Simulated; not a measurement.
BeMeEt (C₃H₈Be). Charge 0, multiplicity 3. Geometry PBE-D4/def2-SVP, that of the neutral singlet; atoms count from 1.

Cartesian coordinates in Å:
```
Be 0.589 -0.184 -0.509
C 1.018 -0.343 -2.128
H 0.917 0.614 -2.687
H 0.385 -1.086 -2.661
H 2.072 -0.675 -2.262
C 0.155 -0.024 1.117
C -1.295 0.411 1.417
H 0.864 0.692 1.599
H 0.365 -0.993 1.631
H -1.501 0.492 2.506
H -1.532 1.401 0.973
H -2.037 -0.306 1.005
```

At PBE0-D4/def2-TZVP a singlet of charge 0 lies 5.82 eV below the triplet at the same geometry.

Q: Estimate the Mulliken populations from the PBE0/def2-TZVP orbitals of the program.

A: 
| atom | charge (e) | spin (α − β) |
| --- | --- | --- |
| Be1 | -0.24 | 1.16 |
| C2 | -0.39 | 0.14 |
| H3 | 0.14 | 0.00 |
| H4 | 0.14 | 0.00 |
| H5 | 0.14 | 0.03 |
| C6 | -0.21 | 0.52 |
| C7 | -0.22 | -0.13 |
| H8 | 0.15 | 0.02 |
| H9 | 0.15 | 0.02 |
| H10 | 0.10 | 0.14 |
| H11 | 0.11 | 0.05 |
| H12 | 0.11 | 0.05 |
Mulliken values depend strongly on the basis.

Q: Where does the spin sit?

A: Summed by element: Be 1.16, C 0.53, H 0.31, of 2 unpaired in all. Largest on single atoms: Be1 1.16, C6 0.52, H10 0.14.

Q: And the Mayer bond orders between heavy atoms (over 0.3)?

A: Be1–C2 0.92 (1.68 Å); Be1–C6 0.88 (1.69 Å); C6–C7 1.01 (1.54 Å).
